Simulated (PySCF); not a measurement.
Calculation: B3LYP-D3(BJ)/def2-TZVP (PySCF). Isolated molecules, 0 K electronic values unless said otherwise. One relaxed conformer stands for a flexible species; it need not be the lowest. B3LYP has the VWN-RPA correlation part, as in Gaussian. 

Reference species (SMILES): `[SiH2]=CN=[SiH2]` (Si–C–N–Si torsion 180°) (neutral, multiplicity 1).

```json
{
 "HOMO": "-5.28 eV",
 "HOMO–LUMO gap": "2.95 eV",
 "S1 oscillator strength": "0.000"
}
```

Changed species: `N=C1[SiH2][SiH2]1`.

**Question.** What does the change do to the HOMO, HOMO–LUMO gap and S1 oscillator strength?

**Answer.** the HOMO falls by 0.89 eV, to -6.17 eV; the HOMO–LUMO gap increases by 1.08 eV, to 4.03 eV; the S1 oscillator strength is nearly the same.
